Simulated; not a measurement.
Hg4+, 76 electrons, occupied as [Xe] 4f14 5d8. All-electron calculation, non-relativistic Kohn-Sham, PBE, spin-unpolarised, spherical densities, point nucleus; relativity is left out, which matters for an element this heavy. Program: a radial shooting solver on a logarithmic mesh with Libxc functionals.

Radial electron density D(r) = 4 pi r^2 rho(r):

r (bohr)  D(r) (e/bohr)
0.002218          15.94
0.002935          24.88
0.003883          37.45
0.005138          53.71
0.006798          72.32
0.009067          90.29
0.012             101.3
0.01587           102.3
0.021             96.31
0.02779           96.10
0.03677           113.2
0.04865           138.0
0.06437           142.5
0.08517           124.2
0.1136            122.6
0.1503            135.5
0.1989            109.5
0.2631            78.78
0.3482            89.71
0.4606            78.67
0.6095            39.83
0.8064            23.36
1.067             19.20
1.423             10.35
1.883             3.298
2.491            0.6055
3.297           0.05438
4.362          0.001718

D(r) has 4 maxima, at r = 0.0141, 0.0580, 0.149, 0.377 bohr, and minima at 0.0246, 0.0999, 0.272 bohr, inside which lie 1.94, 11.48, 30.48 electrons.

Run time: the run behind this took 0.11 s of wall time on one thread (processor not recorded).
